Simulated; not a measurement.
Reactions of C2H8GeSi, SMILES `C=[CH][GeH2][SiH3]`.

Computed with an electronic-structure code on PBE0-D4/def2-TZVP structures; ΔE is electronic, products minus reactants. CCSD(T)/CBS adds triple-zeta CCSD(T) − MP2 to the extrapolated MP2 energy (def2 sets, frozen cores). This one scheme is used for every species. For Ga, Ge outer-core shells are correlated without core-valence functions, which leaves a few kJ/mol of doubt a bond. Scalar relativity is left out up to krypton. One conformer a species, not always the lowest. Close contacts that the SMILES don't draw, and that count in the energies: Ga···O 2.20 Å in `O[Si](O)(O)[O][GaH2]`.

Question: Order these by ΔE at CCSD(T)/CBS, lowest first. (An estimate is asked.)
A. `C=[CH][GeH2][SiH3]` + `CCN` → `C=CNCC` + `[SiH3][GeH3]`
B. `C=[CH][GeH2][SiH3]` + CH₃NH₂ → `C[NH][GeH2][SiH3]` + ethylene
C. `C=[CH][GeH2][SiH3]` + `O=CO` → `O=CO[SiH3]` + `C=[CH][GeH3]`
D. `C=[CH][GeH2][SiH3]` + `O[CH2][Zn][F]` → `C=[CH][GeH2][OH]` + `[F][Zn][CH2][SiH3]`
E. `C=[CH][GeH2][SiH3]` + `C#CO` → `C#C[O][GeH2][SiH3]` + ethylene
F. `C=[CH][GeH2][SiH3]` + `O[Si](O)(O)[O][GaH2]` → `[SiH3][GeH2][GaH2]` + `C=CO[Si](O)(O)O`
G. `C=[CH][GeH2][SiH3]` + `CO[SiH](O)Cl` → `CO[SiH](Cl)O[SiH3]` + `C=[CH][GeH3]`
H. `C=[CH][GeH2][SiH3]` + `C#CC` → `C#[C][GeH2][SiH3]` + propene

Answer: D (-34.3 kcal/mol), G (-20.6 kcal/mol), C (-14.7 kcal/mol), E (-12.0 kcal/mol), H (-4.6 kcal/mol), B (-1.7 kcal/mol), A (+4.7 kcal/mol), F (+26.3 kcal/mol).

Largest T1 diagnostic: 0.016, for `O=CO`.

Wall times of runs on species here (5 to 14 atoms): PBE0-D4/def2-TZVP relaxation (23 runs), 2.9 to 77 s each on 2 to 4 threads, plus one NVIDIA H100 GPU for 6 of the runs; PBE0-D4/def2-TZVP vibrational analysis (14 runs), 10 s to 4 min each on 2 to 4 threads, plus one NVIDIA H100 GPU for 2 of the runs. They ran on various AMD EPYC, Arm Neoverse and Intel Xeon processors (where recorded). Some hosts and some GPUs were shared with other jobs. The program was a development build.
